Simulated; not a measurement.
Values are calculated unless marked as measured or tabulated.
Problem. Lr, 103 electrons, occupied as [Hg] 5f14 6p5.5 7s2 7p1.5 (fractional occupations, a model configuration). Level of theory: scalar-relativistic Kohn-Sham, revPBE, spin-polarised, spherical densities, point nucleus; open shells are filled with parallel spins first (spin-orbit coupling, left out, can overturn this in heavy ions) (a radial shooting solver on a logarithmic mesh with Libxc functionals). Some entries of the table are withheld. Estimate them.

| orbital | occ. | eigenvalue (eV) | <r^2> (bohr^2) | <r> (bohr) |
|---|---|---|---|---|
| 1s up | 1 | -154360.1 | 0.0001855 | 0.01138 |
| 1s down | 1 | -154360.1 | 0.0001855 | 0.01138 |
| 2s up | 1 | -30206.64 | 0.002731 | 0.04775 |
| 2s down | 1 | -30206.62 | 0.002731 | 0.04775 |
| 2p up | 3 | -23831.91 | 0.002641 | 0.04634 |
| 2p down | 3 | -23831.89 | 0.002641 | 0.04634 |
| 3s up | 1 | -7893.148 | 0.01760 | 0.1238 |
| 3s down | 1 | -7893.134 | 0.01760 | 0.1238 |
| 3p up | 3 | -6170.274 | 0.02000 | 0.1312 |
| 3p down | 3 | -6170.258 | 0.02000 | 0.1312 |
| 3d up | 5 | -4952.159 | 0.01686 | 0.1202 |
| 3d down | 5 | -4952.144 | 0.01686 | 0.1202 |
| 4s up | 1 | -2141.672 | 0.07942 | 0.2653 |
| 4s down | 1 | -2141.645 | 0.07942 | 0.2653 |
| 4p up | 3 | -1582.935 | 0.09657 | 0.2917 |
| 4p down | 3 | -1582.907 | 0.09657 | 0.2917 |
| 4d up | 5 | -1118.574 | 0.1042 | 0.3012 |
| 4d down | 5 | -1118.544 | 0.1042 | 0.3012 |
| 4f up | 7 | -658.1483 | 0.09722 | 0.2897 |
| 4f down | 7 | -658.1206 | 0.09722 | 0.2897 |
| 5s up | 1 | -505.2672 | 0.3192 | 0.5344 |
| 5s down | 1 | -505.2115 | 0.3192 | 0.5344 |
| 5p up | 3 | -324.9109 | 0.4184 | 0.6106 |
| 5p down | 3 | -324.8663 | 0.4183 | 0.6105 |
| 5d up | 5 | -163.6782 | 0.5599 | 0.7023 |
| 5d down | 5 | -163.6139 | 0.5595 | 0.7020 |
| 6s up | 1 | -76.8078 | 1.521 | 1.167 |
| 6s down | 1 | -76.4518 | 1.520 | 1.166 |
| 6p up | 3 | -35.1137 | 2.493 | 1.487 |
| 6p down | 2.5 | -34.6997 | 2.494 | 1.488 |
| 5f up | 7 | -17.3782 | (1) | 0.9831 |
| 5f down | 7 | -17.1793 | (2) | 0.9807 |
| 7s up | 1 | -7.7726 | 11.82 | 3.238 |
| 7s down | 1 | -7.1016 | 11.40 | 3.177 |
| 6d up | 0 | -4.5310 | 8.502 | 2.662 |
| 6d down | 0 | -3.9987 | 8.043 | 2.593 |
| 7p up | 1.5 | -2.6657 | 25.61 | 4.744 |
| 7p down | 0 | -1.7879 | 27.21 | 4.871 |

Solution. 
(1) 5f up <r^2> (bohr^2): 1.172
(2) 5f down <r^2> (bohr^2): 1.166

Time and hardware: the run behind this took 0.57 s of wall time on one thread (processor not recorded).
